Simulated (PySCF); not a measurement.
Isomers of C2H5F3SSi, one GFN2-xTB conformer each. Single-point energies are computed at PBE0/pcSseg-1 (PySCF, gas phase, no added dispersion term), electronic only.

Problem. Rank them by PBE0/pcSseg-1 energy, lowest first (kJ/mol).
A. `[F:1][CH:2]([F:3])[C@@H:4]([F:5])[SiH2:6][SH:7]` with F1–C2–C4–F5 -87°, C2–C4–Si6–S7 173°, C4–Si6–S7–H 40°
B. `[F:1][C:2]([F:3])([F:4])[S:5][CH2:6][SiH3:7]` with C2–S5–C6–Si7 -58°
C. `[F:1][SiH2:2][S:3][CH2:4][CH:5]([F:6])[F:7]` with F1–Si2–S3–C4 -159°, Si2–S3–C4–C5 -73°, S3–C4–C5–F6 73°
D. `[CH3:1][S:2][SiH2:3][C:4]([F:5])([F:6])[F:7]` with C1–S2–Si3–C4 -179°
E. `[CH3:1][Si@@H:2]([SH:3])[C:4]([F:5])([F:6])[F:7]` with C1–Si2–S3–H 142°
F. `[F:1][C:2]([F:3])([F:4])[CH2:5][SiH2:6][SH:7]` with C2–C5–Si6–S7 180°, C5–Si6–S7–H 180°
G. `[CH3:1][C:2]([F:3])([F:4])[Si@@H:5]([F:6])[SH:7]` with C1–C2–Si5–F6 -35°, C2–Si5–S7–H 38°
H. `[F:1][C:2]([F:3])([F:4])[CH2:5][S:6][SiH3:7]` with C2–C5–S6–Si7 -68°
I. `[CH3:1][S:2][CH2:3][Si:4]([F:5])([F:6])[F:7]` with C1–S2–C3–Si4 76°
J. `[F:1][CH2:2][C:3]([F:4])([F:5])[SiH2:6][SH:7]` with F1–C2–C3–F4 148°, C2–C3–Si6–S7 51°, C3–Si6–S7–H -62°

Solution. I (0.0), G (277.6), C (310.5), F (384.9), E (386.5), H (441.3), D (452.3), A (477.0), J (483.9), B (533.9).

As drawn, the lowest has an Si–F bond, which the highest lacks; the highest has two fluorines on one carbon, which the lowest lacks. Neighbours about 10 kJ/mol apart or less (FC(F)(F)C[SiH2]S and C[Si@@H](S)C(F)(F)F; FC(F)[C@@H](F)[SiH2]S and FCC(F)(F)[SiH2]S) can change places with a better method, another conformer or zero-point energy. GFN2-xTB itself gives, in the same order: 0.0, 209.8, 191.5, 318.6, 378.1, 340.9, 380.2, 372.6, 376.0, 457.3. Both levels put the same isomer lowest; measured from each level's own lowest isomer, the values differ by up to 119.0 kJ/mol (F[SiH2]SCC(F)F: 191.5 against 310.5).

Problem. Which frontier levels, dipoles and rotational constants go with these structures?

Solution. 
| SMILES | HOMO (eV, PBE0/pcSseg-1) | LUMO (eV) | dipole (D) | A, B, C (MHz) |
| --- | --- | --- | --- | --- |
| CSC[Si](F)(F)F | -6.88 | 0.16 | 2.66 | 3015, 1055, 992.0 |
| CC(F)(F)[Si@@H](F)S | -8.03 | -0.40 | 0.75 | 2387, 1287, 1055 |
| F[SiH2]SCC(F)F | -7.60 | -0.43 | 1.27 | 3963, 880.7, 755.1 |
| FC(F)(F)C[SiH2]S | -7.66 | 0.11 | 1.57 | 4306, 775.8, 751.9 |
| C[Si@@H](S)C(F)(F)F | -7.79 | -0.07 | 1.83 | 2311, 1306, 1033 |
| FC(F)(F)CS[SiH3] | -7.36 | -0.10 | 1.87 | 3100, 1135, 997.3 |
| CS[SiH2]C(F)(F)F | -7.42 | -0.46 | 3.89 | 3814, 917.6, 862.8 |
| FC(F)[C@@H](F)[SiH2]S | -7.62 | 0.10 | 1.18 | 3149, 915.8, 846.4 |
| FCC(F)(F)[SiH2]S | -7.71 | 0.04 | 1.30 | 2341, 1247, 1055 |
| FC(F)(F)SC[SiH3] | -7.39 | -0.13 | 2.16 | 2842, 1268, 1085 |

Run times: 10 timed runs behind this (PBE0/pcSseg-1 NMR shielding; inputs of 12 atoms) took 16 to 77 s of wall time each (median 41 s), on one thread of various Arm Neoverse and Intel Xeon processors. The hosts were shared with other jobs, which can slow a run.
